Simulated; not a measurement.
Reactions of C₂H₈B₂O, SMILES `BB(C)OC`.

Computed with an electronic-structure code on PBE0-D4/def2-TZVP structures; ΔE is electronic, products minus reactants. CCSD(T)/CBS adds triple-zeta CCSD(T) − MP2 to the extrapolated MP2 energy (def2 sets, frozen cores). This one scheme is used for every species. DFT in def2-TZVPP. Elements past krypton have def2 core potentials. For Br, Ge, I, Se outer-core shells are correlated without core-valence functions, which leaves a few kJ/mol of doubt a bond. Scalar relativity is left out up to krypton. Each species was taken in one conformer, which may not be the lowest. Close contacts that the SMILES don't draw, and that count in the energies: Br···B 2.32 Å in `BCBr`; I···B 2.66 Å in `BB(C)I`.

```csv
reaction,ωB97X-V (kJ/mol),B2PLYP (kJ/mol),r2SCAN-D4 (kJ/mol),HF/CBS(def2) (kJ/mol)
`BB(C)OC` + `CBr` → `BCBr` + `CBOC`,-44,-51,-52,-34
`BB(C)OC` + `[Cl][Al]1[CH2][O]1` → `BB(C)Cl` + `C[O][Al]1[CH2][O]1`,64,62,63,62
`BB(C)OC` + `[OH][Ge][OH]` → `C[O][Ge][OH]` + `BB(C)O`,-1,-3,-4,0
`BB(C)OC` + `[AlH2][CH2][SiH3]` → `BB(C)C[SiH3]` + `C[O][AlH2]`,-12,-13,-14,-12
`BB(C)OC` + `F[CH2][AlH][I]` → `BB(C)I` + `C[O][AlH][CH2]F`,63,56,49,86
`BB(C)OC` + `CC1CC1` → `BC1(C)CC1` + `CBOC`,-53,-58,-56,-51
`BB(C)OC` + H₂Se → `COB(C)[SeH]` + BH₃,-88,-91,-90,-90
`BB(C)OC` + `[CH2]1[NH][GeH2]1` → `C[N]1[CH2][GeH2]1` + `BB(C)O`,-21,-22,-22,-16
`BB(C)OC` + `[SiH3]S` → `BS[SiH3]` + `CBOC`,-120,-127,-126,-119
`BB(C)OC` + `C[Si](O)(O)O` → `BO[Si](C)(O)O` + `CBOC`,-166,-173,-165,-182
```

Task: Give the CCSD(T)/CBS values in the same order. (Best estimate.)

Result: the program gave: -52, 64, -2, -12, 56, -58, -96, -24, -125, -167 kJ/mol.

Largest T1 diagnostic: 0.015, for `C[O][Ge][OH]`.

Wall times of runs on species here (3 to 15 atoms): PBE0-D4/def2-TZVPP single point (27 runs), 0.45 to 4.5 s each on 2 to 4 threads, plus one NVIDIA H100 GPU for one of the runs; PBE0-D4/def2-TZVP vibrational analysis (18 runs), 3.5 s to 3.2 min each on 2 to 4 threads. They ran on various AMD EPYC, Arm Neoverse and Intel Xeon processors (where recorded). Some hosts and some GPUs were shared, and the program was a development build.
